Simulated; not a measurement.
Relaxation of F$_{3}$H$_{2}$Si (6 atoms, charge 0, multiplicity 2), to a largest force component of 0.03 eV/Å in at most 50 steps.

All numbers below come from UKS PBE-D4/6-31G* in the program.

```xyz
6
Properties=species:S:1:pos:R:3
Si 0.000 0.000 -0.064
H 0.034 -0.059 1.412
F 1.512 0.005 -0.603
H -0.705 1.222 -0.558
F -0.760 -1.307 -0.604
F -0.019 0.033 3.512
```

Task: Where does it end, and by what steps?

Result: The run ended unconverged. The force dipped under the threshold on the way, but the program's further checks kept it going. After 49 steps the energy has fallen by 1.688 eV; F3 moved furthest, 1.04 Å. Parted: Si1–H2 (1.48 → 2.47 Å). Joined: H2–F6 (2.10 → 0.96 Å).

```
step  energy less start (eV)  largest force component (eV/Å)  accepted
   0                  0.0000                           1.059       yes
   2                 -0.3958                           1.097       yes
   4                 -1.1896                           2.113       yes
   6                 -1.3945                           1.897        no
   8                 -1.4400                           0.731       yes
  10                 -1.4696                           0.268       yes
  12                 -1.4445                           1.238        no
  14                 -1.4829                           0.269       yes
  16                 -1.4849                           0.193       yes
  18                 -1.4878                           0.222       yes
  20                 -1.4892                           0.043       yes
  22                 -1.4878                           0.335        no
  24                 -1.4838                           0.771        no
  26                 -1.4912                           0.194       yes
  28                 -1.4965                           0.254       yes
  30                 -1.5024                           0.180       yes
  32                 -1.5116                           0.080       yes
  34                 -1.4751                           1.738        no
  36                 -1.5182                           0.495       yes
  38                 -1.5282                           0.044       yes
  40                 -1.5347                           0.155       yes
  42                 -1.5473                           1.069       yes
  44                 -1.5983                           1.570       yes
  46                 -1.6643                           0.503       yes
  48                 -1.6322                           1.464        no
  49                 -1.6875                           0.271       yes
```

```xyz
6
Properties=species:S:1:pos:R:3
Si -0.482 -0.240 -0.047
H 0.839 -0.015 2.025
F 1.135 -0.316 0.309
H -0.842 1.227 -0.151
F -0.598 -0.889 -1.536
F 0.010 0.127 2.494
```

The run took 82 s on 2 threads of AMD EPYC 7R43 64-Core Processor (Zen 3), with other jobs on the host, peak memory 0.16 GiB.
